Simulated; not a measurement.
Reactions of `CC1=CC(C)=[O+][Ga-]([F])([Cl])[O]1`.

Isolated molecules relaxed with PBE0-D4/def2-TZVP; ΔE leaves out vibrations. CCSD(T)/CBS adds triple-zeta CCSD(T) − MP2 to the extrapolated MP2 energy (def2 sets, frozen cores). This one scheme is used for every species, atoms too. For atomizations the MP2-based limit and the directly extrapolated one differ by several kJ/mol either way, and by 10 to 25 for some Ge, Se and Sn compounds, so smaller differences from it don't rank the levels. No spin–orbit coupling; open shells (•) take unrestricted orbitals. Spin–orbit coupling would lower the free atoms: a little for C, Cl, F, O; clearly for Ga. Bonds to Ga, Se are less sure, by a few kJ/mol each and by 10 to 20 or more in all where they break to atoms, as the def2 sets lack core-valence functions. Scalar relativity is left out up to krypton. One conformer a species, not always the lowest.

```tsv
reaction	CCSD/CBS(def2) (kJ/mol)	CCSD(T)/CBS(def2) (kJ/mol)
`CC1=CC(C)=[O+][Ga-]([F])([Cl])[O]1` + `OB(O)O` → `CC1=CC(C)=[O+][B-](O)(O)O1` + `[OH][Ga]([F])[Cl]`	156	151
`CC1=CC(C)=[O+][Ga-]([F])([Cl])[O]1` + `[OH][Al]([OH])[SeH]` → `[F][Ga]([Cl])[SeH]` + `CC1=CC(C)=[O+][Al-]([OH])([OH])[O]1`	-74	-72
`CC1=CC(C)=[O+][Ga-]([F])([Cl])[O]1` → 5 C• + Cl• + F• + Ga• + 7 H• + 2 O•	7141	7278
`CC1=CC(C)=[O+][Ga-]([F])([Cl])[O]1` + `[F][Ga]([F])[SH]` → `[F][Ga]([SH])[Cl]` + `CC1=CC(C)=[O+][Ga-]([F])([F])[O]1`	-5	-5
`CC1=CC(C)=[O+][Ga-]([F])([Cl])[O]1` + `CB(O)O` → `CC1=CC(C)=[O+][B-](C)(O)O1` + `[OH][Ga]([F])[Cl]`	134	129
`CC1=CC(C)=[O+][Ga-]([F])([Cl])[O]1` + H–F → `CC1=CC(C)=[O+][Ga-]([F])([F])[O]1` + HCl	33	34
```

Largest T1 diagnostic: 0.016, for `CC1=CC(C)=[O+][B-](O)(O)O1`.

Wall times of runs on species here (2 to 21 atoms): PBE0-D4/def2-TZVP relaxation (14 runs), 0.65 to 93 s each on 2 to 5 threads, plus one NVIDIA H100 GPU for 5 of the runs; PBE0-D4/def2-TZVP vibrational analysis (8 runs), 1.2 s to 3.3 min each on 2 to 4 threads. They ran on various AMD EPYC processors (where recorded). Some hosts and some GPUs were shared, and the program was a development build.
